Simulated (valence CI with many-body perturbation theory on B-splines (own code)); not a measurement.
**Which ion has this spectrum?**

A relativistic CI+MBPT calculation for an atom or ion with 6 electrons gives these levels (eV):

```
J  Parity      E     g
0    even      0      
1    even   6740  1.44
2    even   6753  1.09
2     odd   7263  1.43
1     odd   7405  1.10
2    even  13572  1.26
0    even  13675      
2     odd  13974  1.51
3     odd  14017  1.25
0     odd  14142      
1     odd  14176  1.28
2     odd  14177  1.00
1     odd  14185  1.23
2    even  14730  1.26
```

The energies are calculated, and their last digits are not significant.

(1) Which is it?
A. Rf98+
B. Lr97+
C. Db99+
D. No96+

Results:

(1) D. No96+, ground level (2s^2 2p1/2^2) J=0.

The calculation behind this needed 1.7 min on one thread of Arm Neoverse V1. The host was shared with other jobs.
